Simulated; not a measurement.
Task: Name a neutral molecule of Al, B, C, Cl, Ga and H with ideal-gas entropy at 298 K and 1 bar (rigid rotor, harmonic PBE0-D4/def2-TZVP) between 437 and 453 J/(mol·K) and HOMO energy (PBE0/def2-TZVPP) between -6.55 and -6.25 eV (PBE0-D4/def2-TZVP geometry).

Result: `[CH3][Al]([GaH2])[BH]Cl` (439 J/(mol·K), -6.51 eV). Other molecules can fit too; these were computed, each in one conformer that needn't be the lowest.

Wall times of runs on this molecule (11 atoms): PBE0-D4/def2-TZVPP single point, 5 s; PBE0-D4/def2-TZVP relaxation, 4.6 min. They ran on 4 threads of Arm Neoverse V1. The hosts were shared, and the program was a development build.
